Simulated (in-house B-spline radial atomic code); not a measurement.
Checks on a self-consistent run for Bh6+, [Xe] 4f14 5d10 5f14 6s2 6p5 6d1 7g1. Method: Dirac-Hartree-Fock, average of configuration, Fermi nucleus of rms radius 5.97332 fm. Calculated with a B-spline radial code for spherical atoms.

```json
{"orbital": "1s1/2", "q": "2", "ε (Eh)": "-6259.45321", "<1/r>": "166.112", "<r²>": "0.000165154", "small-component weight": "0.18328"}
{"orbital": "2s1/2", "q": "2", "ε (Eh)": "-1254.67586", "<1/r>": "43.75", "<r²>": "0.00236519", "small-component weight": "0.044682"}
{"orbital": "2p1/2", "q": "2", "ε (Eh)": "-1216.79160", "<1/r>": "43.9814", "<r²>": "0.00155934", "small-component weight": "0.045099"}
{"orbital": "2p3/2", "q": "4", "ε (Eh)": "-908.20839", "<1/r>": "27.2046", "<r²>": "0.00270735", "small-component weight": "0.035223"}
{"orbital": "3s1/2", "q": "2", "ε (Eh)": "-337.67194", "<1/r>": "15.5172", "<r²>": "0.0154942", "small-component weight": "0.01564"}
{"orbital": "3p1/2", "q": "2", "ε (Eh)": "-319.99698", "<1/r>": "15.478", "<r²>": "0.0136626", "small-component weight": "0.015664"}
{"orbital": "3p3/2", "q": "4", "ε (Eh)": "-245.60558", "<1/r>": "11.0292", "<r²>": "0.0196152", "small-component weight": "0.012765"}
{"orbital": "3d3/2", "q": "4", "ε (Eh)": "-218.56646", "<1/r>": "10.909", "<r²>": "0.014473", "small-component weight": "0.012621"}
{"orbital": "3d5/2", "q": "6", "ε (Eh)": "-205.21861", "<1/r>": "10.1798", "<r²>": "0.0160046", "small-component weight": "0.011975"}
{"orbital": "4s1/2", "q": "2", "ε (Eh)": "-97.94749", "<1/r>": "6.61467", "<r²>": "0.0699918", "small-component weight": "0.0059747"}
{"orbital": "4p1/2", "q": "2", "ε (Eh)": "-89.50084", "<1/r>": "6.5182", "<r²>": "0.06845", "small-component weight": "0.0058875"}
{"orbital": "4p3/2", "q": "4", "ε (Eh)": "-68.49710", "<1/r>": "5.03696", "<r²>": "0.0923837", "small-component weight": "0.0048329"}
{"orbital": "4d3/2", "q": "4", "ε (Eh)": "-55.38109", "<1/r>": "4.85952", "<r²>": "0.0886462", "small-component weight": "0.0045899"}
{"orbital": "4d5/2", "q": "6", "ε (Eh)": "-51.81136", "<1/r>": "4.60043", "<r²>": "0.0957128", "small-component weight": "0.0043476"}
{"orbital": "5s1/2", "q": "2", "ε (Eh)": "-27.13998", "<1/r>": "3.00099", "<r²>": "0.280477", "small-component weight": "0.0021279"}
{"orbital": "5p1/2", "q": "2", "ε (Eh)": "-23.42739", "<1/r>": "2.88887", "<r²>": "0.295411", "small-component weight": "0.002018"}
{"orbital": "5p3/2", "q": "4", "ε (Eh)": "-17.71678", "<1/r>": "2.32989", "<r²>": "0.395547", "small-component weight": "0.0016096"}
{"orbital": "4f5/2", "q": "6", "ε (Eh)": "-34.57698", "<1/r>": "4.36863", "<r²>": "0.0835621", "small-component weight": "0.0039773"}
{"orbital": "4f7/2", "q": "8", "ε (Eh)": "-33.56052", "<1/r>": "4.27213", "<r²>": "0.0866978", "small-component weight": "0.0038768"}
{"orbital": "5d3/2", "q": "4", "ε (Eh)": "-12.24452", "<1/r>": "2.11886", "<r²>": "0.459319", "small-component weight": "0.0013771"}
{"orbital": "5d5/2", "q": "6", "ε (Eh)": "-11.39592", "<1/r>": "2.01358", "<r²>": "0.497466", "small-component weight": "0.0012843"}
{"orbital": "5f5/2", "q": "6", "ε (Eh)": "-4.98279", "<1/r>": "1.61727", "<r²>": "0.747536", "small-component weight": "0.00087141"}
{"orbital": "5f7/2", "q": "8", "ε (Eh)": "-4.82536", "<1/r>": "1.5756", "<r²>": "0.783481", "small-component weight": "0.00083472"}
{"orbital": "6s1/2", "q": "2", "ε (Eh)": "-7.17506", "<1/r>": "1.31815", "<r²>": "1.22193", "small-component weight": "0.00060068"}
{"orbital": "6p1/2", "q": "1.6667", "ε (Eh)": "-5.84999", "<1/r>": "1.22349", "<r²>": "1.39764", "small-component weight": "0.00053272"}
{"orbital": "6p3/2", "q": "3.3333", "ε (Eh)": "-4.65027", "<1/r>": "0.992381", "<r²>": "1.93013", "small-component weight": "0.00038734"}
{"orbital": "6d3/2", "q": "0.4", "ε (Eh)": "-3.11757", "<1/r>": "0.794938", "<r²>": "2.88964", "small-component weight": "0.00025466"}
{"orbital": "6d5/2", "q": "0.6", "ε (Eh)": "-3.01751", "<1/r>": "0.759376", "<r²>": "3.11453", "small-component weight": "0.00023492"}
{"orbital": "7g7/2", "q": "0.44444", "ε (Eh)": "-0.51617", "<1/r>": "0.161879", "<r²>": "84.6962", "small-component weight": "1.7996e-05"}
{"orbital": "7g9/2", "q": "0.55556", "ε (Eh)": "-0.51676", "<1/r>": "0.162296", "<r²>": "84.4506", "small-component weight": "1.8098e-05"}
```

Electron-electron repulsion V_ee = 14202.6258 hartree.

(1) What total energy follows from the eigenvalues?

(2) Does the Dirac virial theorem hold?

(3) What diamagnetic shielding (Lamb formula) and susceptibility (Langevin formula) do the radii give?

## Answers

(1) The eigenvalues count the repulsion twice, so E = Σqε - V_ee = -27556.266 - 14202.626 = -41758.892 hartree; the run printed -41758.892.

(2) For a point nucleus E = -2c²Σq·w, with w the small-component weight. Here Σq·w = 1.1089 and c = 137.0360, so the ratio E/(-2c²Σq·w) is 1.002686; the finite nucleus accounts for the departure from 1.

(3) σ = (α²/3)Σq<1/r> = 1054.05/(3·137.036²) = 18710 ppm, and χ = -0.79199×10⁻⁶·Σq<r²> = -95.18×10⁻⁶ cm³/mol with Σq<r²> = 120.18 bohr². Both are non-relativistic formulas without the paramagnetism of open shells; for so heavy an element the full relativistic shielding is larger by tens of per cent and can be twice as large.

The calculation behind this needed 3.8 s of wall time on one thread (processor not recorded).
